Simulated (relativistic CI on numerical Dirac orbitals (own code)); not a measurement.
**Calculated levels, Np⁶⁶⁺**

Method of calculation: Dirac-Coulomb-Breit CI, orbitals from a KLI potential per configuration, model QED (radiative potential, 1s self-energy scaled to tabulated hydrogen-like ionisation energies), unscaled Slater integrals (own radial code, finite nucleus).

CI space (outside the closed core [Ne]): 3s²3p⁶3d⁹, 3s²3p⁵3d¹⁰, 3s3p⁶3d¹⁰, 3s²3p⁶3d⁸4s, 3s²3p⁶3d⁸4p, 3s²3p⁴3d¹⁰4s, 3s²3p⁶3d⁸4d, 3s²3p⁵3d⁹4s, 3s²3p⁴3d¹⁰4p, 3s²3p⁶3d⁸4f, 3s²3p⁴3d¹⁰4d, 3s²3p⁵3d⁹4p, 3s3p⁵3d¹⁰4s, 3s²3p⁶3d⁷4s², 3s²3p⁵3d⁹4d, 3s3p⁵3d¹⁰4p. Levels of other configurations are missing.

The lowest level is 3s²3p⁶3d⁹ ²D5/2, with 100 % of that term; Hund's rules for 3s²3p⁶3d⁹ give ²D with J = 5/2, in agreement.

```tsv
No.	Configuration	Term	J	E (Ry)	%	Next component (%)
1	3s²3p⁶3d⁹	²D	5/2	0.000	100	
2	3s²3p⁶3d⁹	²D	3/2	14.673	100	
3	3s²3p⁵3d¹⁰	²P°	3/2	53.208	100	
4	3s²3p⁵3d¹⁰	²P°	1/2	125.636	100	
5	3s3p⁶3d¹⁰	²S	1/2	151.555	100	
6	3d⁸(3F)4s	⁴F	9/2	206.791	84	16 ²G
7	3d⁸(3F)4s	²F	7/2	207.109	61	22 ⁴F
8	3d⁸(1D)4s	²D	5/2	207.792	48	44 ⁴P
9	3d⁸(1D)4s	²D	3/2	207.957	49	35 ²P
10	3d⁸(1S)4s	²S	1/2	209.938	55	31 ⁴P
11	3d⁸(3F)4p	⁴D°	7/2	217.477	45	25 ²F°
12	3d⁸(3F)4p	²G°	9/2	217.615	41	26 ⁴G°
13	3d⁸(1D)4p	²P°	3/2	218.435	30	29 ²D°
14	3d⁸(1D)4p	²F°	5/2	218.509	39	30 ²D°
15	3d⁸(1S)4p	²P°	1/2	220.556	65	25 ⁴D°
16	3d⁸(3F)4s	⁴F	7/2	221.417	76	24 ²F
17	3d⁸(3F)4s	⁴F	5/2	221.510	63	36 ²F
18	3d⁸(3P)4s	⁴P	5/2	222.395	49	23 ²F
19	3d⁸(3P)4s	⁴P	3/2	222.484	29	26 ⁴F
20	3d⁸(1G)4s	²G	9/2	222.821	84	16 ⁴F
21	3d⁸(1G)4s	²G	7/2	222.908	83	15 ²F
22	3d⁸(3P)4s	⁴P	3/2	222.955	62	34 ²P
23	3d⁸(3P)4s	²P	1/2	223.164	67	33 ⁴P
24	3d⁸(3F)4p	⁴G°	7/2	232.088	55	19 ²G°
25	3d⁸(3F)4p	⁴F°	5/2	232.179	38	28 ⁴D°
26	3s²3p⁶3d⁸4p	²D°	3/2	233.042	25	23 ⁴D°
27	3d⁸(3P)4p	²D°	5/2	233.189	28	25 ²F°
28	3d⁸(1G)4p	²H°	9/2	233.443	63	28 ²G°
29	3d⁸(3P)4p	⁴P°	1/2	233.486	52	28 ⁴D°
30	3d⁸(1G)4p	²F°	7/2	233.703	53	33 ²G°
31	3d⁸(3P)4p	⁴D°	3/2	233.861	42	31 ²P°
32	3d⁸(3F)4s	⁴F	3/2	236.636	63	31 ²D
33	3d⁸(3F)4s	²F	5/2	236.768	37	30 ²D
34	3d⁸(1S)4s	²S	1/2	239.157	45	36 ⁴P
35	3d⁸(3F)4p	⁴G°	11/2	243.500	83	16 ²H°
36	3d⁸(3F)4p	⁴F°	9/2	243.819	57	38 ²G°
37	3d⁸(3F)4p	²D°	5/2	243.846	59	21 ²F°
38	3d⁸(3F)4p	²F°	7/2	243.850	54	32 ⁴D°
39	3d⁸(1D)4p	²D°	5/2	244.505	56	25 ⁴P°
40	3d⁸(1D)4p	²F°	7/2	244.797	47	42 ⁴D°
41	3d⁸(1D)4p	²P°	1/2	244.827	60	25 ²S°
42	3d⁸(3P)4p	²P°	3/2	244.927	52	27 ²D°
43	3d⁸(1S)4p	²P°	3/2	246.828	55	15 ²D°
44	3d⁸(3F)4p	⁴G°	5/2	247.281	47	38 ²F°
45	3d⁸(3F)4p	²D°	3/2	247.772	41	30 ⁴F°
```

Energies count from the lowest computed level; ° marks odd parity. Percentages are summed over parent terms; the parents shown are those of the largest component, closed shells are left out there.

The mean weight of the leading LS term, summed over parents, in these 45 levels is 59 %, and that of the leading jj configuration (from the same eigenvectors) 100 %, so the LS labels are nominal.

At this charge energies of transitions that change n are usually good to better than 1 %, and those within a shell (Δn = 0) to a few per cent.

LS names give the leading component of a level, which can be under half, so a name can repeat, a term be missing and a line seem to break the LS rules.

Run time: the calculation behind this took 1.1 s (wall time) on one thread (processor not recorded).
